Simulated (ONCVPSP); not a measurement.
**LDA (Perdew-Wang 92) ONCV dataset for Au (Z = 79), fully relativistic all-electron reference.**

ONCVPSP 4.0.1 input, shortened (lines: element, Z, core and valence counts, functional; n l f; lmax; l rc ep ncon nbas qcut; lloc lpopt rc5 dvloc0; l nproj debl; icmod fcfact rcfact), LDA (Perdew-Wang 92), fully relativistic:

```
  Au 79.00    9    4  -001012      upf
    1    0    2.00
    2    0    2.00
    2    1    6.00
    3    0    2.00
    3    1    6.00
    3    2   10.00
    4    0    2.00
    4    1    6.00
    4    2   10.00
    4    3   14.00
    5    0    2.00
    5    1    6.00
    5    2   10.00
    3
    0    1.20    0.00    3    6   11.00
    1    1.75    0.00    4    8    9.30
    2    1.50    0.00    4    6    7.30
    3    0.55    0.00    3    8   27.30
    3    5    0.55    0.00
    0    2    1.10
    1    3    0.30
    2    2    2.70
    3    0    2.70
    3    5.75    1.10
```

Open shells are filled in proportion to 2j + 1.

All-electron outer shells of the reference configuration (LDA (PZ), scalar-relativistic, ld1.x):

```csv
shell,level (eV),outermost node (bohr),outermost maximum (bohr)
5s,-117.35,0.48,0.84
4f,-90.12,–,0.37
5p,-68.67,0.52,0.96
5d,-15.62,0.56,1.21
```

(1) Is a potential produced?

## Answers

(1) No. ONCVPSP 4.0.1 stopped with "test_data: must have ncon+3 <= nbas <= ncon+5, l= 2": the input breaks a rule of the program on the basis size: nbas must lie between ncon + 3 and ncon + 5.

The ONCVPSP run behind this lasted 0.01 s of wall time on one thread (processor not recorded).
